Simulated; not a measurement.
Consider the isomerisation: `C[C](=O)[GeH3]` → `C=[CH][GeH2][OH]`.

Isolated molecules relaxed with PBE0-D4/def2-TZVP; ΔE leaves out vibrations. CCSD(T)/CBS is the MP2 limit (def2-TZVPP, def2-QZVPP) plus CCSD(T) − MP2 in def2-TZVPP, frozen cores. DFT in def2-TZVPP. B3LYP here is the variant with VWN-RPA as its local correlation; programs differ in this. For Ge outer-core shells are correlated without core-valence functions, which leaves a few kJ/mol of doubt a bond. Scalar relativity is left out up to krypton. One conformer a species, not always the lowest.

`C[C](=O)[GeH3]`:

```xyz
10

C    -1.368    0.001    0.619
C     0.118    0.175    0.755
O     0.647    0.454    1.798
Ge    1.245   -0.075   -0.902
H    -1.587   -1.004    0.244
H    -1.753    0.705   -0.124
H    -1.862    0.160    1.578
H     2.714    0.132   -0.522
H     0.817    0.942   -1.976
H     1.028   -1.489   -1.469
```

`C=[CH][GeH2][OH]`:

Z-matrix (Å, degrees):
```
Ge
C 1 1.938
O 1 1.785 2 108.4
H 1 1.544 2 110.6 3 -120.4
H 1 1.535 2 112.8 3 115.1
C 2 1.328 1 121.7 3 -8.1
H 2 1.088 1 118.9 3 171.6
H 3 0.959 1 112.2 2 -74.6
H 6 1.087 2 122.0 1 179.7
H 6 1.086 2 121.5 1 -0.6
```

Is it downhill or uphill in electronic energy at CCSD(T)/CBS, and by how much? (An estimate is asked.)

Computed: Downhill: ΔE = -60.0 kJ/mol.

What do these levels give: PBE-D4, PBE0-D4, B3LYP, HF/def2-TZVPP, CCSD/def2-TZVPP, MP2/def2-QZVPP? (An estimate is asked.)

The calculation gave: PBE-D4 -30.5, PBE0-D4 -40.4, B3LYP -42.4, HF/def2-TZVPP -57.9, CCSD/def2-TZVPP -59.3, MP2/def2-QZVPP -65.0 kJ/mol.

Largest T1 diagnostic among the species: 0.014.

From PBE to PBE0 (25 % exact exchange), in def2-TZVPP and without D4, ΔE moves by −9.9 kJ/mol.

Wall-clock times of runs on species here (10 atoms): PBE-D4/def2-TZVPP single point (2 runs), 1.9 to 2 s each; PBE0-D4/def2-TZVPP single point (2 runs), 2.3 s each; MP2/def2-QZVPP single point (2 runs), 17 to 18 s each; PBE0-D4/def2-TZVP relaxation (2 runs), 15 to 21 s each; CCSD(T)/def2-TZVPP single point (2 runs), 1.8 min each; PBE0-D4/def2-TZVP vibrational analysis, 1.8 min. They ran on 4 threads of Arm Neoverse V2. The hosts were shared, and the program was a development build.
